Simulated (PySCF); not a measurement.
Isomers of C3H10FNSi2, one GFN2-xTB conformer each. Single-point energies are computed at PBE0/pcSseg-1 (PySCF, gas phase, no added dispersion term), electronic only.

| SMILES | GFN2-xTB relative energy (kJ/mol) |
| --- | --- |
| CN1[SiH2]C[C@@H](F)[SiH2]1 | 7.8 |
| C=C(C[SiH3])[Si@H](N)F | 2.4 |
| C=N[Si@@H]([SiH3])CCF | 198.5 |
| FC[C@H]1C[SiH2]N[SiH2]1 | 0.0 |

Conformers: `[CH3:1][N:2]1[SiH2:3][CH2:4][C@@H:5]([F:6])[SiH2:7]1` with C1–N2–Si3–C4 171°, N2–Si3–C4–C5 24°, Si3–C4–C5–F6 -158°, C4–C5–Si7–N2 30°; `[CH2:1]=[C:2]([CH2:3][SiH3:4])[Si@H:5]([NH2:6])[F:7]` with C1–C2–C3–Si4 -90°, C1–C2–Si5–N6 -5°, C2–Si5–N6–H -158° and 62°; `[CH2:1]=[N:2][Si@@H:3]([SiH3:4])[CH2:5][CH2:6][F:7]` with C1–N2–Si3–Si4 107°, N2–Si3–C5–C6 -69°, Si3–C5–C6–F7 -64°; `[F:1][CH2:2][C@H:3]1[CH2:4][SiH2:5][NH:6][SiH2:7]1` with F1–C2–C3–C4 -179°, C2–C3–C4–Si5 162°, C3–C4–Si5–N6 -29°, C4–Si5–N6–Si7 9°, Si5–N6–Si7–C3 8°.

Question: What does PBE0/pcSseg-1 give for the same structures?

Answer: 
| SMILES | PBE0/pcSseg-1 E (Eh) | PBE0/pcSseg-1 (kJ/mol) | GFN2-xTB (kJ/mol) | point group |
| --- | --- | --- | --- | --- |
| C=C(C[SiH3])[Si@H](N)F | -853.38192 | 0.0 | 2.4 | C1 |
| FC[C@H]1C[SiH2]N[SiH2]1 | -853.36673 | 39.9 | 0.0 | C1 |
| CN1[SiH2]C[C@@H](F)[SiH2]1 | -853.34758 | 90.2 | 7.8 | C1 |
| C=N[Si@@H]([SiH3])CCF | -853.29721 | 222.4 | 198.5 | C1 |

GFN2-xTB puts FC[C@H]1C[SiH2]N[SiH2]1 lowest instead; measured from each level's own lowest isomer, the values differ by up to 82.4 kJ/mol (CN1[SiH2]C[C@@H](F)[SiH2]1: 7.8 against 90.2). As drawn, the lowest has an N–H bond, an Si–F bond and a C=C bond outside aromatic rings, which the highest lacks; the highest has a C=N bond and an Si–Si bond, which the lowest lacks.

Question: Which frontier levels, dipoles and rotational constants go with these structures?

Answer: 
```csv
SMILES,"HOMO (eV, PBE0/pcSseg-1)",LUMO (eV),dipole (D),"A, B, C (MHz)"
C=C(C[SiH3])[Si@H](N)F,-7.36,-0.56,2.05,"2847, 954.7, 851.7"
FC[C@H]1C[SiH2]N[SiH2]1,-7.24,0.46,1.82,"3354, 1165, 910.8"
CN1[SiH2]C[C@@H](F)[SiH2]1,-6.93,0.14,2.08,"2774, 1444, 1001"
C=N[Si@@H]([SiH3])CCF,-7.05,-0.99,2.71,"1921, 1338, 951.1"
```

Question: As an exercise, what shares would exp(−E/RT) give at 1000 K from these electronic energies alone (no entropy, no degeneracies)?

Answer: RT = 8.314 kJ/mol: C=C(C[SiH3])[Si@H](N)F 99.2 %, FC[C@H]1C[SiH2]N[SiH2]1 0.8 %, CN1[SiH2]C[C@@H](F)[SiH2]1 under 0.1 %, C=N[Si@@H]([SiH3])CCF under 0.1 %.

Cost: 4 timed runs behind this (PBE0/pcSseg-1 NMR shielding; inputs of 17 atoms) took 25 to 65 s of wall time each, on one thread of various Arm Neoverse processors. The hosts were shared with other jobs.
